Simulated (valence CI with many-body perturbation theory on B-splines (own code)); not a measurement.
**Level structure of Rg60+**

Level of theory: configuration interaction combined with many-body perturbation theory (CI+MBPT): five valence electrons over a frozen Dirac-Fock core [Kr] 4d10, a basis of 7 s, 7 p, 7 d, 7 f, 4 g, 2 h functions for each j, with the one-electron correlation potential Σ1 (screened to all orders), the two-electron term Σ2, the three-electron term Σ3, Breit, model QED; selected single and double excitations, second order for the rest, scaled by the run's own slope (own B-spline code, finite nucleus).

The last digits are not significant, and no measured levels were compared; by estimate large intervals hold to a few tenths of a per cent, small ones and those within an open d or f shell to about a per cent. Among the levels kept, up to 450 cm⁻¹ of a level comes from second order outside the variational space, and about a tenth of that is noise between levels of different J, which matters for small intervals. Only levels of the ground parity were solved; by the run's estimate the other parity begins above the list, which can be wrong where configurations are misplaced. The start configuration was taken from a lighter ion of the sequence.

Levels 1 to 45 of 50, with energies above the lowest level, (4f5/2^5) J=5/2. "Leading %" is the weight of the configuration and term that name the level; weights of strongly mixed levels are sums over their largest components and can fall short. In the jj column 3d3/2^4 stands for four electrons in 3d with j = 3/2. Lifetimes count E1, E2, E3, M1 and M2 decay at the calculated energies, and are blank where another channel may lead or the interval is too uncertain; long ones can be off by a factor of two.

| No. | Configuration | Term | J | E (eV) | Leading % | Lifetime | g | Leading jj |
| --- | --- | --- | --- | --- | --- | --- | --- | --- |
| 1 | 4f5 | 4G° | 5/2 | 0.000 | 34 |  | 0.784 | 4f5/2^5 (98 %) |
| 2 | 4f5 | 4G° | 7/2 | 35.859 | 40 | 1.16 μs | 0.988 | 4f5/2^4 4f7/2 (98 %) |
| 3 | 4f5 | 6H° | 5/2 | 37.590 | 30 | 1.35 μs | 0.909 | 4f5/2^4 4f7/2 (97 %) |
| 4 | 4f5 | 4F° | 3/2 | 38.673 | 39 | 2.22 μs | 0.828 | 4f5/2^4 4f7/2 (99 %) |
| 5 | 4f5 | 4D° | 1/2 | 41.317 | 37 | 2.05 ms | 0.018 | 4f5/2^4 4f7/2 (97 %) |
| 6 | 4f5 | 2L° | 15/2 | 41.740 | 30 |  | 0.984 | 4f5/2^4 4f7/2 (99 %) |
| 7 | 4f5 | 2H° | 9/2 | 43.465 | 25 | 252 μs | 0.998 | 4f5/2^4 4f7/2 (96 %) |
| 8 | 4f5 | 2I° | 11/2 | 45.070 | 22 | 35.9 ms | 0.990 | 4f5/2^4 4f7/2 (97 %) |
| 9 | 4f5 | 2K° | 13/2 | 45.894 | 24 | 3.40 ms | 0.980 | 4f5/2^4 4f7/2 (96 %) |
| 10 | 4f5 | 2G° | 7/2 | 48.666 | 22 | 32.9 μs | 1.033 | 4f5/2^4 4f7/2 (93 %) |
| 11 | 4f5 | 2H° | 9/2 | 51.898 | 20 | 197 μs | 1.037 | 4f5/2^4 4f7/2 (93 %) |
| 12 | 4f5 | 2D° | 5/2 | 54.099 | 20 | 13.5 μs | 1.191 | 4f5/2^4 4f7/2 (95 %) |
| 13 | 4f5 | 2H° | 11/2 | 55.955 | 25 | 298 μs | 1.060 | 4f5/2^4 4f7/2 (93 %) |
| 14 | 4f5 | 4P° | 3/2 | 56.859 | 25 | 71.2 μs | 1.435 | 4f5/2^4 4f7/2 (97 %) |
| 15 | 4f5 | 4D° | 7/2 | 70.659 | 26 | 27.6 μs | 1.200 | 4f5/2^4 4f7/2 (93 %) |
| 16 | 4f5 | 6H° | 9/2 | 75.682 | 42 | 644 ns | 1.052 | 4f5/2^3 4f7/2^2 (96 %) |
| 17 | 4f5 | 6F° | 5/2 | 77.429 | 34 | 610 ns | 0.921 | 4f5/2^3 4f7/2^2 (98 %) |
| 18 | 4f5 | 4M° | 15/2 | 78.412 | 36 | 1.31 μs | 1.044 | 4f5/2^3 4f7/2^2 (99 %) |
| 19 | 4f5 | 6F° | 7/2 | 78.543 | 23 | 773 ns | 1.080 | 4f5/2^3 4f7/2^2 (94 %) |
| 20 | 4f5 | 4F° | 3/2 | 79.183 | 44 | 921 ns | 0.782 | 4f5/2^3 4f7/2^2 (98 %) |
| 21 | 4f5 | 6H° | 11/2 | 79.371 | 38 | 1.25 μs | 1.046 | 4f5/2^3 4f7/2^2 (94 %) |
| 22 | 4f5 | 6F° | 1/2 | 79.481 | 46 | 881 ns | 0.161 | 4f5/2^3 4f7/2^2 (97 %) |
| 23 | 4f5 | 4L° | 13/2 | 80.323 | 30 | 1.43 μs | 1.041 | 4f5/2^3 4f7/2^2 (96 %) |
| 24 | 4f5 | 4M° | 17/2 | 80.537 | 50 | 1.88 μs | 1.015 | 4f5/2^3 4f7/2^2 (100 %) |
| 25 | 4f5 | 4F° | 5/2 | 82.157 | 20 | 969 ns | 1.174 | 4f5/2^3 4f7/2^2 (94 %) |
| 26 | 4f5 | 4G° | 7/2 | 83.556 | 37 | 1.74 μs | 0.970 | 4f5/2^3 4f7/2^2 (96 %) |
| 27 | 4f5 | 6F° | 9/2 | 83.922 | 24 | 1.59 μs | 1.076 | 4f5/2^3 4f7/2^2 (94 %) |
| 28 | 4f5 | 4L° | 15/2 | 84.784 | 46 | 2.82 μs | 1.002 | 4f5/2^3 4f7/2^2 (98 %) |
| 29 | 4f5 | 2N° | 21/2 | 84.809 | 46 |  | 1.021 | 4f5/2^3 4f7/2^2 (99 %) |
| 30 | 4f5 | 2N° | 19/2 | 84.980 | 39 | 1.73 ms | 1.020 | 4f5/2^3 4f7/2^2 (98 %) |
| 31 | 4f5 | 4P° | 3/2 | 85.184 | 39 | 1.95 μs | 1.606 | 4f5/2^3 4f7/2^2 (98 %) |
| 32 | 4f5 | 4H° | 9/2 | 85.589 | 35 | 2.33 μs | 1.033 | 4f5/2^3 4f7/2^2 (96 %) |
| 33 | 4f5 | 2M° | 17/2 | 85.857 | 53 | 1.36 ms | 0.993 | 4f5/2^3 4f7/2^2 (99 %) |
| 34 | 4f5 | 2H° | 11/2 | 86.120 | 25 |  | 0.995 | 4f5/2^3 4f7/2^2 (97 %) |
| 35 | 4f5 | 4K° | 13/2 | 86.149 | 28 | 2.53 μs | 0.997 | 4f5/2^3 4f7/2^2 (98 %) |
| 36 | 4f5 | 2K° | 13/2 | 87.181 | 32 | 4.20 μs | 1.007 | 4f5/2^3 4f7/2^2 (98 %) |
| 37 | 4f5 | 4I° | 9/2 | 88.439 | 25 | 1.53 μs | 1.035 | 4f5/2^3 4f7/2^2 (97 %) |
| 38 | 4f5 | 4G° | 11/2 | 88.545 | 25 | 1.60 μs | 1.128 | 4f5/2^3 4f7/2^2 (90 %) |
| 39 | 4f5 | 4G° | 5/2 | 89.432 | 37 | 3.21 μs | 0.851 | 4f5/2^3 4f7/2^2 (96 %) |
| 40 | 4f5 | 2K° | 15/2 | 90.506 | 41 | 6.89 μs | 1.057 | 4f5/2^3 4f7/2^2 (98 %) |
| 41 | 4f5 | 2F° | 7/2 | 91.031 | 26 | 2.31 μs | 1.130 | 4f5/2^3 4f7/2^2 (95 %) |
| 42 | 4f5 | 4G° | 5/2 | 92.098 | 43 | 1.09 μs | 1.046 | 4f5/2^3 4f7/2^2 (97 %) |
| 43 | 4f5 | 2H° | 11/2 | 92.321 | 32 |  | 0.971 | 4f5/2^3 4f7/2^2 (97 %) |
| 44 | 4f5 | 4H° | 7/2 | 93.440 | 35 | 4.02 μs | 0.866 | 4f5/2^3 4f7/2^2 (97 %) |
| 45 | 4f5 | 2D° | 3/2 | 93.491 | 30 | 2.10 μs | 1.219 | 4f5/2^3 4f7/2^2 (98 %) |

Where two levels of one J and parity lie close, their mixing, g and order are uncertain.

The ionisation energy to 4f4 3H_4 of the next ion comes out as 3826.9 eV. All 50 levels together are meant to be complete up to 98.159 eV.

Timing: the calculation behind this took 6.4 min of wall time on one thread of Intel Xeon at 2.3 GHz. The host was shared with other jobs.
